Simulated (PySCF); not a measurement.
C4H11O2Si, SMILES [CH2]O[Si](C)(C)OC, doublet (GFN2-xTB optimised geometry):

```
18

C     -1.072     1.352     0.850
O     -1.212     0.326     0.000
Si    -0.675    -1.231     0.000
C      1.235    -1.231     0.000
C     -1.388    -2.242     1.437
O     -1.336    -1.907    -1.318
C     -1.214    -1.526    -2.661
H     -1.636     2.234     0.618
H     -0.651     1.189     1.824
H      1.633    -2.234    -0.124
H      1.629    -0.619    -0.808
H      1.636    -0.835     0.928
H     -1.128    -1.788     2.388
H     -1.007    -3.256     1.441
H     -2.470    -2.296     1.380
H     -1.451    -0.468    -2.787
H     -1.915    -2.127    -3.240
H     -0.199    -1.708    -3.020
```

Calculation: unrestricted PBE0/def2-SVP (PySCF 2.14.0).

**Question.** What are the frontier orbital energies (α orbitals alone; a β orbital can be the lowest empty one) and the dipole moment?

**Answer.** HOMO-2 -8.45 eV, HOMO-1 -7.91 eV, HOMO -4.99 eV, LUMO 1.55 eV, LUMO+1 2.16 eV; dipole moment 0.93 D.

On the same geometry PySCF with unrestricted PBE/def2-SVP gives HOMO-2 -6.85 eV, HOMO-1 -6.37 eV, HOMO -3.46 eV, LUMO 0.72 eV, LUMO+1 1.25 eV; dipole moment 0.87 D.

Meta-Löwdin charges at PBE0/def2-SVP: C1 -0.10, O2 -0.53, Si3 1.25, C4 -0.58, C5 -0.57, O6 -0.60, C7 -0.07, H8 0.11, H9 0.09, H10 0.12, H11 0.12, H12 0.12, H13 0.11, H14 0.12, H15 0.12, H16 0.10, H17 0.11, H18 0.09.
